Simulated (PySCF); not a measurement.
Compound: C₂HF₂IO.
Numbering: `[O:1]=[C:2]([I:3])[CH:4]([F:5])[F:6]` (hydrogens: H7 on C4)

The calculation used PBE0-D3(BJ)/def2-SVP geometry optimisation, gas phase, def2 core potentials past Kr (PySCF).

Task: Give the optimised bond lengths and angles.

Result: 
```tsv
bond	length (bohr)	order
O1=C2	2.222	double
C2–I3	4.102	single
C2–C4	2.913	single
C4–F5, C4–F6	2.524	single
C4–H7	2.090	single
```

Bonds in one row agree within 0.02 bohr and their mean is given. Orders are formal, as drawn. A selection of angles:
```tsv
angle	degrees
O1–C2–I3	123.3
O1–C2–C4	124.4
I3–C2–C4	112.2
C2–C4–F5	109.9
C2–C4–H7	109.4
F5–C4–F6	109.4
F5–C4–H7	109.6
```

Dihedral angles: O1–C2–C4–F5 -129° (anticlinal). The mirror-image conformer, all signs reversed, is as good.

Point group: C1 (no symmetry element, even within 0.4 Å). Whether it is a minimum is left open (no frequencies). The numbers are those of one conformer.

The PBE0-D3(BJ)/def2-SVP geometry optimisation behind this (7 atoms in its input) took 32 s (wall time) on one thread of Arm Neoverse V1, with a peak memory of 0.42 GiB. The host was shared, so the time is rough.
